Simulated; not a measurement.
Consider the redistribution: `C[S][K]` + `FC([SiH3])S` → `[F][K]` + `CSC([SiH3])S`.

Computed with an electronic-structure code on PBE0-D4/def2-TZVP structures; ΔE is electronic, products minus reactants. CCSD(T)/CBS adds triple-zeta CCSD(T) − MP2 to the extrapolated MP2 energy (def2 sets, frozen cores). DFT in def2-TZVPP. B3LYP here is the variant with VWN-RPA as its local correlation; programs differ in this. For K outer-core shells are correlated without core-valence functions, which leaves a few kJ/mol of doubt a bond. Scalar relativity is left out up to krypton. Each species was taken in one conformer, which may not be the lowest.

```
             level  ΔE (kJ/mol)
         r2SCAN-D4        -81.3
           PBE0-D4        -82.8
          B3LYP-D4        -84.4
           ωB97M-V        -80.7
    MP2/def2-QZVPP       -106.3
SCS-MP2/def2-QZVPP        -96.2
      HF/CBS(def2)        -51.5
     MP2/CBS(def2)       -111.1
```

Question: What does CCSD(T)/CBS give? (An estimate is asked.)

Answer: Computed: -93.4 kJ/mol. The listed levels differ from it by 12.1, 10.6, 9.0, 12.7, -12.9, -2.8, 41.9, -17.7 kJ/mol.

Largest T1 diagnostic among the species: 0.012.

The D4 term adds −14.8 kJ/mol with B3LYP and −8.2 kJ/mol with PBE0; it sums over pairs of atoms, weighted by their polarisabilities, and B3LYP, whose exchange is more repulsive, gets the larger term. In def2-TZVPP, CCSD(T) changes the Hartree–Fock value by −32.1 kJ/mol (the triples alone add −3.9 kJ/mol) and MP2 changes it by −49.7 kJ/mol.

CCSD(T)/CBS has its own doubt, a few kJ/mol and more with outer-core shells, so smaller differences from it don't rank the levels.

Wall times of runs on species here (2 to 13 atoms): CCSD(T)/def2-QZVPP single point, 2.8 s on 2 threads; r2SCAN-D4/def2-TZVPP single point (4 runs), 0.85 to 7.5 s each on 2 to 4 threads; MP2/def2-QZVPP single point (3 runs), 15 to 36 s each on 2 to 4 threads; PBE0-D4/def2-TZVP vibrational analysis (3 runs), 3.5 s to 2.3 min each on 2 threads. The processor was Arm Neoverse V1 (where recorded). Some hosts were shared with other jobs. The program was a development build.
